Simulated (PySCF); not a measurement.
Some computed properties have been withheld. Give your best values.

Compound: C8H5F2N3.
Z-matrix (Å and degrees, GFN2-xTB geometry), rows numbered from 1:
```
F 
C   1  1.3442
C   2  1.3852  1  119.18
C   3  1.3800  2  118.88  1  -179.95
C   4  1.3934  3  120.04  2    -0.02
N   5  1.4010  4  118.23  3  -180.00
C   6  1.3584  5  129.46  4   179.95
C   7  1.3780  6  103.03  5   179.93
F   8  1.3232  7  127.72  6  -179.97
N   8  1.3408  7  109.49  6     0.01
N  10  1.2752  8  108.21  7    -0.01
C   5  1.3911  4  120.36  3     0.00
C  12  1.3825  5  119.77  4     0.02
H   3  1.0781  2  119.90  1     0.01
H   4  1.0778  3  121.28  2   179.99
H   7  1.0667  6  125.48  5    -0.06
H  12  1.0778  5  121.10  4  -179.98
H  13  1.0781  2  119.83  1    -0.02
```

```json
{"property": "point group of the GFN2-xTB geometry", "level": "GFN2-xTB", "value": "?"}
{"property": "rotational constants A, B, C of the GFN2-xTB geometry", "level": "GFN2-xTB", "value": "?"}
{"property": "dipole moment", "level": "PBE0/pcSseg-1", "value": "3.73 D"}
{"property": "HOMO energy", "level": "PBE0/pcSseg-1", "value": "-7.24 eV"}
{"property": "LUMO energy", "level": "PBE0/pcSseg-1", "value": "?"}
{"property": "13C chemical shifts (computed TMS as zero) by class", "level": "GIAO PBE0/pcSseg-1", "value": "?"}
{"property": "1H chemical shifts (computed TMS as zero) by class", "level": "GIAO PBE0/pcSseg-1", "value": "?"}
{"property": "isotropic shieldings of nuclei other than C and H, by class", "level": "GIAO PBE0/pcSseg-1", "value": "?"}
```

The electronic properties come from PySCF, for the isolated species, density fitting. One conformer (not necessarily the lowest) at the GFN2-xTB geometry, without solvent or vibrations. NMR classes are plain means over equivalent atoms (diastereotopic ones count apart unless rotation or inversion swaps them), as if these changed places fast; in this geometry the members of some classes differ.

The point group of the GFN2-xTB geometry?

Cs.

Give the LUMO energy.

-1.60 eV.

What are the 13C chemical shifts (computed TMS as zero) by class?

173.1 (C8), 172.3 (C2), 137.3 (C5), 124.1 (C4/C12), 122.6 (C3/C13), 108.0 (C7) ppm.

What are the rotational constants A, B, C of the GFN2-xTB geometry?

3.306, 0.365, 0.328 GHz.

Give the 1H chemical shifts (computed TMS as zero) by class.

8.41 (H15/H17), 7.72 (H16), 7.54 (H14/H18) ppm.

The isotropic shieldings of nuclei other than C and H, by class?

-110 (N11), -94 (N10), -6 (N6), 286 (F1), 322 (F9) ppm.

The rotational constants make it an asymmetric top with κ = (2B − A − C)/(A − C) = -0.98, nearer the prolate limit (−1). With B = h/(8π²I), that is 505.379 GHz u Å² over I, the principal moments of inertia are 152.9, 1386.3 and 1539.1 u Å² (most abundant isotopes). In atomic units the dipole is 1.47 e·bohr (1 au = 2.5417 D).

For the NMR shielding job (PBE0/pcSseg-1), hardware: one thread of an Arm Neoverse V1, shared host. Cost: 59 s.
